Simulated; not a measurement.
Gas-phase electronic energies from the program, PBE0-D4/def2-TZVP geometries. CCSD(T)/CBS adds triple-zeta CCSD(T) − MP2 to the extrapolated MP2 energy (def2 sets, frozen cores). DFT in def2-TZVPP. def2 core potentials past Kr. For Te outer-core shells are correlated without core-valence functions, which leaves a few kJ/mol of doubt a bond. One conformer a species, not always the lowest.

Consider the cleavage of the Si–Si bond: `NC(=S)[SiH2][SiH3]` + `ClC[TeH]` → `[SiH3][Te]CCl` + `NC([SiH3])=S`.

`NC(=S)[SiH2][SiH3]`:

```xyz
12

N     2.047   -1.056   -0.673
C     1.296   -0.027   -0.282
S     1.567    1.534   -0.727
Si   -0.191   -0.301    0.859
Si   -1.983    0.903   -0.030
H     2.837   -0.894   -1.281
H     1.847   -1.997   -0.379
H    -0.486   -1.767    0.960
H     0.199    0.169    2.213
H    -3.254    0.409    0.573
H    -2.034    0.677   -1.497
H    -1.844    2.350    0.262
```

`ClC[TeH]`:

```xyz
6

Cl    0.459    1.879   -0.889
C     0.431    0.260   -0.185
Te   -1.592   -0.226    0.373
H     0.788   -0.445   -0.930
H     1.068    0.258    0.695
H    -1.154   -1.727    0.936
```

`[SiH3][Te]CCl`:

Z-matrix (Å, degrees):
```
Si
Te 1 2.490
H 1 1.484 2 105.9
H 1 1.486 2 111.2 3 119.5
H 1 1.486 2 111.2 3 -119.5
C 2 2.161 1 93.4 3 179.9
Cl 6 1.765 2 110.3 1 179.4
H 6 1.086 2 109.4 1 60.4
H 6 1.086 2 109.4 1 -61.5
```

`NC([SiH3])=S`:

Z-matrix (Å, degrees):
```
Si
C 1 1.892
H 1 1.480 2 108.6
H 1 1.480 2 108.6 3 -121.1
H 1 1.495 2 110.0 3 119.4
S 2 1.643 1 116.2 3 60.7
N 2 1.335 1 119.7 3 -119.3
H 7 1.010 2 119.5 1 180.0
H 7 1.006 2 121.8 1 -0.0
```

| level | ΔE (kJ/mol) |
| --- | --- |
| r2SCAN-D4 | -48.2 |
| r2SCANh-D4 | -48.9 |

Task: What does CCSD(T)/CBS give? (An estimate is asked.)

Result: The calculation gave: -52.3 kJ/mol. The listed levels differ from it by 4.1, 3.4 kJ/mol.

Largest T1 diagnostic among the species: 0.018.

Leaving LDA and LC-ωPBE aside and taking each functional with its dispersion term where it has one, the values, not all of them listed here, spread over 14.5 kJ/mol, from B2PLYP to B97M-V. LDA lies +4.8 kJ/mol from PBE without D4. From BLYP to BHLYP (50 % exact exchange), in def2-TZVPP and without D4, ΔE moves by −3.9 kJ/mol. At CCSD(T), def2-SVP lies +8.9 kJ/mol from the extrapolated value and def2-TZVPP +4.6 kJ/mol.

CCSD(T)/CBS has its own doubt, a few kJ/mol and more with outer-core shells, so smaller differences from it don't rank the levels.

Wall times of runs on species here (6 to 12 atoms): LC-wPBE/def2-TZVPP single point (4 runs), 2.4 to 3.8 s each; CCSD(T)/def2-SVP single point (4 runs), 2.2 to 6.5 s each; r2SCAN-D4/def2-TZVPP single point (4 runs), 4.6 to 7.5 s each; B97M-V/def2-TZVPP single point (4 runs), 9 to 12 s each; PBE0-D4/def2-TZVP relaxation (4 runs), 20 to 67 s each; PBE0-D4/def2-TZVP vibrational analysis (4 runs), 71 s to 3.4 min each. They ran on 2 to 4 threads of Arm Neoverse V1. The hosts were shared, so the times are rough. The program was a development build.
